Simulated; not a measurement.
All-electron atom: the rutherfordium ion Rf3+ in [Rn] 5f14 7s1. Calculated with a radial shooting solver on a logarithmic mesh with Libxc functionals: scalar-relativistic Kohn-Sham, LDA (Slater exchange, Perdew-Wang correlation), spin-polarised, spherical densities, finite nucleus; open shells are filled with parallel spins first (spin-orbit coupling, left out, can overturn this in heavy ions); Fermi nuclear charge, rms radius 5.95 fm (estimated from 0.836 A^(1/3) + 0.57 fm).

Unscreened Slater integrals over Kohn-Sham orbitals (cm^-1). They are taken over the spin-up orbitals. Empty in this configuration: 6d.

| integral | value |
|---|---|
| F0(7s,7s) | 73600 |
| F0(7s,5f) | 92631 |
| G3(7s,5f) | 5286.5 |
| F0(7s,6p) | 88053 |
| G1(7s,6p) | 11075 |
| F0(7s,6s) | 90792 |
| G0(7s,6s) | 4237.1 |
| F0(7s,6d) | 80618 |
| G2(7s,6d) | 31126 |
| F0(5f,5f) | 213350 |
| F2(5f,5f) | 106390 |
| F4(5f,5f) | 69822 |
| F6(5f,5f) | 51426 |
| F0(5f,6p) | 158950 |
| F2(5f,6p) | 66710 |
| G2(5f,6p) | 39107 |
| G4(5f,6p) | 29536 |
| F0(5f,6s) | 187380 |
| G3(5f,6s) | 54879 |
| F0(5f,6d) | 115750 |
| F2(5f,6d) | 34856 |
| F4(5f,6d) | 17661 |
| G1(5f,6d) | 15917 |
| G3(5f,6d) | 12752 |
| G5(5f,6d) | 9837.7 |
| F0(6p,6p) | 137540 |
| F2(6p,6p) | 75342 |
| F0(6p,6s) | 151500 |
| G1(6p,6s) | 90968 |
| F0(6p,6d) | 108040 |
| F2(6p,6d) | 51780 |
| G1(6p,6d) | 56779 |
| G3(6p,6d) | 35637 |
| F0(6s,6s) | 173340 |
| F0(6s,6d) | 113240 |
| G2(6s,6d) | 25886 |
| F0(6d,6d) | 93252 |
| F2(6d,6d) | 50114 |
| F4(6d,6d) | 33504 |

Timing: the calculation behind this took 0.42 s (wall time) on one thread (processor not recorded).
